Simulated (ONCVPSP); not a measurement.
# molybdenum (Mo) ONCV: all-electron and pseudo phase curves

- Element: molybdenum (Mo)
- Generator: ONCVPSP 4.0.1
- Type: optimised norm-conserving Vanderbilt (ONCV)
- Functional: PBEsol
- Relativity: fully relativistic
- Frozen core: [Kr]
- Valence charge: 6
- Reference configuration: 4d5 5s1
- Partial waves: 5s: rc 3.00 bohr, ncon 3, nbas 6, qcut 2.4 1/bohr, 1 projector; p scattering state at 0.22 Ha: rc 2.50 bohr, ncon 4, nbas 7, qcut 3.1 1/bohr, 2 projectors, debl 2 Ha; 4d: rc 1.50 bohr, ncon 3, nbas 7, qcut 5.7 1/bohr, 3 projectors, debl 1 Ha
- Local potential: polynomial inside 1.40 bohr (lpopt 5, dvloc0 2 Ha)
- Core correction: polynomial model core, fcfact 0.6

Open shells are filled in proportion to 2j + 1.

The phase is arctan(r·R′/R) of the radial function R(r), unwrapped; energies in Ha, scanned from -2 to 5 Ha. A pole is an energy at which the radial function vanishes at the test radius. The pseudo phase is shifted by a multiple of π to meet the all-electron one at the reference energy, and phase errors are pseudo minus all-electron; the curves can meet again beyond the range given. Levels narrower than the energy grid can be missing from the lists of poles.

For each channel, where are the poles, and over which energies does the pseudopotential scatter like the atom?

```csv
channel,radius (bohr),reference energy (Ha),"poles, all-electron","poles, pseudo",unbroken range about the reference energy with phases within 0.05 rad,phase error 1 Ha above the reference energy (rad)
s,3.05,-0.15,"0.65, 3.92","0.56, 2.06",below 0.7,-0.091
p3/2,2.54,0.22,"-1.32, 2.21","-0.25, 2.21",0.0 to 3.6,+0.006
p1/2,2.54,0.22,"-1.42, 2.12","-0.35, 2.12",-0.2 to 3.5,+0.008
d5/2,1.53,-0.14,2.19,2.19,the whole range,-0.000
d3/2,1.53,-0.14,2.14,2.14,the whole range,-0.000
```

Note: ghosts flagged at negative energy: s at -78.6 eV, p3/2 at -7.4 eV, d5/2 at -3475.4 eV, p1/2 at -9437.6 eV, p1/2 at -9.9 eV and 1 more; GHOST(+) flags only above 600 eV. A true bound ghost makes a file unfit for plane-wave use.

Phases in the d5/2 channel:

```
E (Ha)  all-electron  pseudo
 -1.98         0.917   0.917
 -1.62         0.758   0.758
 -1.26         0.497   0.497
 -0.90         0.077   0.077
 -0.54        -0.440  -0.440
 -0.18        -0.849  -0.849
  0.18        -1.104  -1.104
  0.54        -1.261  -1.261
  0.90        -1.366  -1.366
  1.26        -1.441  -1.441
  1.62        -1.499  -1.499
  1.98        -1.547  -1.547
  2.34        -1.588  -1.588
  2.70        -1.627  -1.627
  3.06        -1.665  -1.665
  3.42        -1.704  -1.704
  3.78        -1.747  -1.747
  4.14        -1.798  -1.798
  4.50        -1.863  -1.863
  4.86        -1.950  -1.951
```

The ONCVPSP run behind this took 6.2 s of wall time on one thread (processor not recorded).
